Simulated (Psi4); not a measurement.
Here is a job for Psi4.
```
memory 2 GB

molecule mol {
-1 1
  C    -0.025333   -0.757839    0.943421
  C    -0.008029    0.604862    0.840226
  C     0.002307   -0.804745   -0.645540
  C     0.019914    0.737262   -0.650922
  H    -0.011585    1.428951    1.568604
  H    -0.883807   -1.244133   -1.133044
  H     0.894940   -1.264333   -1.101506
  H     0.923550    1.191030   -1.112801
  H    -0.856249    1.211242   -1.144358
}

set basis cc-pvdz
set reference rhf
set freeze_core true

energy('qcisd(t)')
print_variables()
```

Q: Estimate the total energy that Psi4 1.11 with QCISD(T)/cc-pVDZ returns for this input.

A: -154.843783 Ha

Q: Give the MP2 correlation energy at the level QCISD(T)/cc-pVDZ.

A: -0.5464 Eh

Q: Estimate the nuclear repulsion energy that QCISD(T)/cc-pVDZ returns for this input.

A: 104.7868 Eh

Q: What number of basis functions does QCISD(T)/cc-pVDZ give?

A: 81

A gas-phase anion may not be bound at this level; its values then depend on the basis.

Q: Roughly what does it cost on one core?

A: roughly 30 core-seconds.
